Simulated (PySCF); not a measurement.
Trends in electronic spectra. Method: PySCF, TDDFT PBE0/def2-SVPD, vertical, gas phase, core orbitals frozen in the response. Geometries: PBE0-D3(BJ)/def2-SVP; one conformer of each isolated species. Triplets are in the Tamm–Dancoff approximation. Relativistic effects are left out although some hold elements past zinc. Ions are computed without counter-ions or solvent.

**Question.** Rank by computed lowest singlet excitation energy, lowest first.
A. `CC(C)O[SiH2]O`
B. `CO[SiH](C)OC`
C. `[F][Ge]([F])([F])[F]`
D. `ClC[C@H]1BCCCC1`
E. `CC(C)(C)C(C#N)C#N`
F. `CC/C=C\Cl`
G. `C=CCC#[O+]`
H. `CC1=CC=C2C=CSC2=C1`

**Answer.** G (4.30 eV), H (4.68 eV), D (5.39 eV), F (6.52 eV), A (7.14 eV), E (7.36 eV), B (7.50 eV), C (8.79 eV).

```tsv
SMILES	S1 (eV)	gap (eV)	HOMO (eV)	LUMO (eV)	first f ≥ 0.01 (nm)	S1 mainly
C=CCC#[O+]	4.30	5.49	-13.39	-7.90	277	H→L (69%)
Cc1ccc2ccsc2c1	4.68	5.45	-6.26	-0.81	265	H→L (46%)
ClC[C@H]1BCCCC1	5.39	6.92	-8.06	-1.14	171	H→L (88%)
CC/C=C\Cl	6.52	7.15	-7.22	-0.08	190	H→L+1 (56%)
CC(C)O[SiH2]O	7.14	8.35	-8.14	0.22	174	H→L (93%)
CC(C)(C)C(C#N)C#N	7.36	9.20	-9.60	-0.40	158	H→L (60%)
CO[SiH](C)OC	7.50	8.66	-8.06	0.60	152	H→L (90%)
[F][Ge]([F])([F])[F]	8.79	10.70	-12.91	-2.20	130	H-2/H-1/H→L (≥95%)
```

H and L stand for HOMO and LUMO. A slash joins orbitals within 0.01 eV of each other, whose weights are summed (≥ marks a lower bound).

- `C=CCC#[O+]`: Löwdin shares by element: HOMO carbon 86% or more; LUMO carbon 58% or more, oxygen 32%.
- `Cc1ccc2ccsc2c1`: Löwdin shares by element: HOMO carbon 41% or more, sulfur 19% (atoms not listed hold the other 41%); LUMO carbon 56% or more (atoms not listed hold the other 44%).
- `ClC[C@H]1BCCCC1`: Löwdin shares by element: HOMO chlorine 28%, carbon 26% or more, boron 14% (atoms not listed hold the other 32%); LUMO boron 46%, carbon 24% or more, hydrogen 8% or more (atoms not listed hold the other 22%).
- `CC/C=C\Cl`: Löwdin shares by element: HOMO carbon 62% or more, chlorine 29%; LUMO carbon 68% or more, chlorine 10% (atoms not listed hold the other 22%).
- `CC(C)O[SiH2]O`: Löwdin shares by element: HOMO oxygen 46% or more, carbon 18% or more, silicon 11% (atoms not listed hold the other 26%); LUMO oxygen 36%, silicon 27%, hydrogen 16% or more (atoms not listed hold the other 20%).
- `CC(C)(C)C(C#N)C#N`: Löwdin shares by element: HOMO nitrogen 35%, carbon 23% or more (atoms not listed hold the other 42%); LUMO nitrogen 42%, carbon 34% or more (atoms not listed hold the other 24%).
- `CO[SiH](C)OC`: Löwdin shares by element: HOMO oxygen 60%, carbon 13% or more (atoms not listed hold the other 27%); LUMO carbon 34%, silicon 17% (atoms not listed hold the other 49%).
- `[F][Ge]([F])([F])[F]`: Löwdin shares by element: HOMO (one of a set within 0.03 eV) fluorine 96% or more; LUMO fluorine 44% or more, germanium 41%.

Time and hardware: 8 timed runs behind this (TDDFT PBE0/def2-SVPD; inputs of 5 to 20 atoms) took 11 s to 13 min of wall time each (median 49 s), on one thread of Arm Neoverse N1 (where recorded). Some hosts were shared, so the times are rough.
